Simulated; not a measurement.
All-electron atom: neutral einsteinium in [Rn] 5f11 7s2. Method: scalar-relativistic Kohn-Sham, PBE, spin-unpolarised, spherical densities, finite nucleus; Fermi nuclear charge, rms radius 5.85 fm (estimated from 0.836 A^(1/3) + 0.57 fm); hard spherical wall at 6 bohr; computed with a radial shooting solver on a logarithmic mesh with Libxc functionals.

Normalised radial functions P(r) = r R(r), r in bohr:

```
   r/bohr * 5d (the largest magnitude, 1.33, reaches the edge; | marks zero)
0.0006835                             *
 0.000919                             *
 0.001245                             *
 0.001674                             *
 0.002251                             *
 0.003027                             *
 0.004069                             *
 0.005515                             *
 0.007415                             *
 0.009969                             *
   0.0134                             |*
  0.01802                             |*
  0.02442                             | *
  0.03284                             |   *
  0.04415                             |      *
  0.05935                             |         *
  0.08044                             |          *
   0.1081                             |       *
   0.1454                            *|
   0.1955                 *           |
   0.2628              *              |
   0.3562                         *   |
   0.4789                             |              *
   0.6439                             |                          *
   0.8657                             |                      *
    1.164                             |            *
    1.577                             |   *
    2.121                             |*
    2.851                             *
    3.833                             *
    5.154                             *
```

5d: eigenvalue -129.62 eV, 2 radial nodes at r = 0.141, 0.379 bohr, <r> = 0.758 bohr, 90 % of the charge inside 1.10 bohr.

The calculation behind this took 0.17 s on one thread (processor not recorded).
